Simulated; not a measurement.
Reaction (substitution at a C–Si bond): `CO[SiH](C)C#N` + `[F][Sn][SH]` → `C[S][Sn][F]` + `CO[SiH2]C#N`

Gas-phase electronic energies from the program, PBE0-D4/def2-TZVP geometries. CBS: MP2 limit from def2 TZ/QZ plus the TZ coupled-cluster correction, frozen cores. Functionals use def2-TZVPP. B3LYP here is the variant with VWN-RPA as its local correlation; programs differ in this. HSE06 is defined as in plane-wave codes. Elements past krypton have def2 core potentials. For Sn outer-core shells are correlated without core-valence functions, which leaves a few kJ/mol of doubt a bond. Each species was taken in one conformer, which may not be the lowest.

`CO[SiH](C)C#N`:

Cartesian coordinates in Å:
```
C 0.234 0.277 2.162
O 0.663 -0.139 0.881
Si -0.324 -0.315 -0.403
C 0.673 -0.775 -1.884
C -1.164 1.323 -0.712
N -1.676 2.340 -0.885
H -0.532 -0.395 2.564
H -0.168 1.295 2.132
H 1.098 0.260 2.828
H -1.435 -1.256 -0.114
H 0.031 -0.856 -2.765
H 1.164 -1.737 -1.725
H 1.437 -0.021 -2.080
```

`[F][Sn][SH]`:

```xyz
4

F    -1.170    0.425    1.201
Sn   -1.197    0.292   -0.743
S     1.125   -0.390   -0.898
H     1.242   -0.327    0.441
```

`C[S][Sn][F]`:

Cartesian coordinates in Å:
```
C -0.737 -0.447 0.359
S -0.645 1.335 0.021
Sn 1.562 1.687 -0.886
F 2.121 -0.184 -0.784
H 0.192 -0.944 0.084
H -0.930 -0.585 1.422
H -1.564 -0.863 -0.215
```

`CO[SiH2]C#N`:

Cartesian coordinates in Å:
```
C 0.529 1.393 0.511
O -0.555 0.856 -0.224
Si -0.571 -0.632 -0.877
C -0.322 -1.893 0.467
N -0.147 -2.654 1.314
H 1.445 1.411 -0.089
H 0.271 2.415 0.788
H 0.711 0.814 1.421
H -1.898 -0.854 -1.479
H 0.539 -0.855 -1.833
```

| level | ΔE (kJ/mol) | difference from CCSD(T)/CBS |
| --- | --- | --- |
| PBE-D4 | 66.5 | -2.6 |
| revPBE-D4 | 65.1 | -4.0 |
| BLYP-D4 | 63.1 | -6.0 |
| B97M-V | 76.3 | 7.2 |
| B3LYP-D4 | 66.9 | -2.2 |
| r2SCAN0-D4 | 73.9 | 4.8 |
| BHLYP-D4 | 69.6 | 0.5 |
| ωB97X-V | 70.7 | 1.6 |
| PBE | 66.7 | -2.4 |
| B3LYP | 67.6 | -1.5 |
| r2SCANh | 72.8 | 3.7 |
| HSE06 | 70.2 | 1.1 |
| LC-ωPBE | 75.4 | 6.3 |
| MP2/def2-SVP | 67.2 | -1.9 |
| MP2/def2-TZVPP | 70.5 | 1.4 |
| SCS-MP2/def2-QZVPP | 67.3 | -1.8 |
| CCSD(T)/CBS | 69.1 | 0 |

Largest T1 diagnostic among the species: 0.016.

From PBE to PBE0 (25 % exact exchange), in def2-TZVPP and without D4, ΔE moves by +3.7 kJ/mol. Leaving LDA and LC-ωPBE aside and taking each functional with its dispersion term where it has one, the values spread over 13.1 kJ/mol, from BLYP-D4 to B97M-V. At CCSD(T), def2-SVP lies −3.9 kJ/mol from the extrapolated value and def2-TZVPP +1.3 kJ/mol.

CCSD(T)/CBS has its own doubt, a few kJ/mol and more with outer-core shells, so smaller differences from it don't rank the levels.

Wall times of runs on species here (4 to 13 atoms): LC-wPBE/def2-TZVPP single point (3 runs), 0.55 to 3.6 s each on 4 threads; PBE-D4/def2-TZVPP single point (4 runs), 0.55 to 3.5 s each on 2 to 4 threads; B3LYP-D4/def2-TZVPP single point (4 runs), 0.7 to 6.5 s each on 2 to 4 threads; wB97X-V/def2-TZVPP single point (4 runs), 1.3 to 11 s each on 2 to 4 threads; PBE0-D4/def2-TZVP relaxation (4 runs), 4.1 to 39 s each on 2 to 4 threads; CCSD(T)/def2-TZVPP single point (4 runs), 4.7 s to 4.4 min each on 2 to 4 threads. They ran on AMD EPYC 9R45 or Arm Neoverse N1 (where recorded). Some hosts were shared, so the times are rough. The program was a development build.
